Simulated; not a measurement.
Calculated with an electronic-structure code (gas phase, PBE0-D4/def2-TZVP geometries, no zero-point term in ΔE). CCSD(T)/CBS is the MP2 limit (def2-TZVPP, def2-QZVPP) plus CCSD(T) − MP2 in def2-TZVPP, frozen cores. For Ge outer-core shells are correlated without core-valence functions, which leaves a few kJ/mol of doubt a bond. Scalar relativity is left out up to krypton. Each species was taken in one conformer, which may not be the lowest.

`F/C=C/C(F)(F)F` + `[OH][GeH2][F]` → `[F][GeH2][O]C(F)(F)F` + `C=CF`  (substitution at a C–C bond)

```
               species  CCSD(T)/CBS(def2) energy (Eh)
      `F/C=C/C(F)(F)F`                     -514.50049
       `[OH][GeH2][F]`                    -2252.93819
`[F][GeH2][O]C(F)(F)F`                    -2589.77367
                `C=CF`                     -177.66469
```

Problem. Work out ΔE.

Solution. ΔE = (-2589.77367) + (-177.66469) − (-514.50049) − (-2252.93819) = 0.00032 Eh = +0.8 kJ/mol.

Largest T1 diagnostic among the species: 0.012.

From PBE to PBE0 (25 % exact exchange), in def2-TZVPP and without D4, ΔE moves by −4.4 kJ/mol. In def2-TZVPP, CCSD(T) changes the Hartree–Fock value by +14.4 kJ/mol (the triples alone add +1.4 kJ/mol) and MP2 changes it by +18.5 kJ/mol.

Wall times of runs on species here (6 to 9 atoms): CCSD(T)/def2-QZVPP single point, 3.1 s on one NVIDIA H100 GPU, with 2 threads; PBE0-D4/def2-TZVP vibrational analysis (3 runs), 30 to 76 s each on 2 threads, plus one NVIDIA H100 GPU for one of the runs. The processor was AMD EPYC 7R13 (where recorded). Some hosts and some GPUs were shared, so the times are rough. The program was a development build.
